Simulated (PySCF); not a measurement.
Question: What does the PBE0-D3(BJ)/def2-SVP structure of `C1(=C(C1)C#CC)F` look like in three dimensions?

Answer: 
```xyz
12
C6H5F angstrom
C      2.7511    0.6602   -0.5484
C      1.3600    0.4075   -0.2252
C      0.1919    0.2020    0.0464
C     -1.1420   -0.0633    0.3430
C     -2.3515    0.2121    0.7246
F     -3.2052    1.1067    1.1393
C     -2.2096   -1.1980    0.3772
H      3.2060    1.3550    0.1753
H      3.3366   -0.2723   -0.5371
H      2.8497    1.1079   -1.5503
H     -2.6046   -1.5808   -0.5783
H     -2.1426   -1.9642    1.1671
```

Orientation and origin are arbitrary. Atoms count from 1 in this order. The 6 C–C bonds span 1.217 Å (C2≡C3, drawn triple) to 1.558 Å (C4–C7, drawn single), a spread of 0.341 Å. The 7 heavy atoms lie in one plane (0.003 Å rms). The 3-membered ring C4–C5–C7 has internal angles of 50.8° to 68.6°.

Bonds between heavy atoms (Å): C1–C2 1.450, C2≡C3 1.217, C3–C4 1.392, C4=C5 1.298, C5–F6 1.304, C5–C7 1.459, C4–C7 1.558.

Computed with PBE0-D3(BJ)/def2-SVP geometry optimisation, gas phase in PySCF 2.14.0.

PBE0-D3(BJ)/def2-SVP frequencies: not computed here.

The PBE0-D3(BJ)/def2-SVP geometry optimisation behind this (12 atoms in its input) took 65 s on one thread of Arm Neoverse V1, with a peak memory of 0.49 GiB. The host was shared with other jobs.
